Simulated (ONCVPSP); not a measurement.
## Plane-wave convergence, ONCV potential for Ni

```
Element                 : Ni (Z = 28)
Generator               : ONCVPSP 4.0.1
Type                    : optimised norm-conserving Vanderbilt (ONCV)
Functional              : PBEsol
Relativity              : scalar-relativistic
Frozen core             : [Ne]
Valence charge          : 18
Reference configuration : 3s2 3p6 3d8 4s1.5 4p0.5
Partial waves           : 3s+4s: rc 1.00 bohr, ncon 4, nbas 7, qcut 9.1 1/bohr, 2 projectors; 3p+4p: rc 1.50 bohr, ncon 4, nbas 8, qcut 7.7 1/bohr, 2 projectors; 3d: rc 1.65 bohr, ncon 5, nbas 9, qcut 9.6 1/bohr, 2 projectors, debl 2.9 Ha
Local potential         : polynomial inside 0.80 bohr (lpopt 5, dvloc0 -1 Ha)
Core correction         : none
```

Question: For each optimised wave give the share of its norm inside rc, the residual kinetic energy above qcut (Ha) and the cutoffs (Ha) for errors of 10, 1, 0.1 and 0.01 mHa per electron.

Answer:

```tsv
wave	norm inside rc	residual KE	10 mHa	1 mHa	0.1 mHa	0.01 mHa
3s	0.837	1.4e-03	32.5	46.0	118.8	167.8
4s	0.029	2.8e-04	20.3	35.6	49.6	122.7
3p	0.970	2.7e-04	22.6	27.0	51.7	93.3
4p	0.024	4.1e-05	15.6	22.5	27.8	42.8
3d	0.877	4.5e-05	34.2	39.8	44.4	96.0
d projector 2	0.183	3.1e-04	36.3	42.9	68.7	132.3
```

The occupied waves need 46 Ha and 119 Ha for 1 and 0.1 mHa. 1 of 4 tests not solved or not reliable.

Cost: the ONCVPSP run behind this took 3.8 s (wall time) on one thread (processor not recorded).
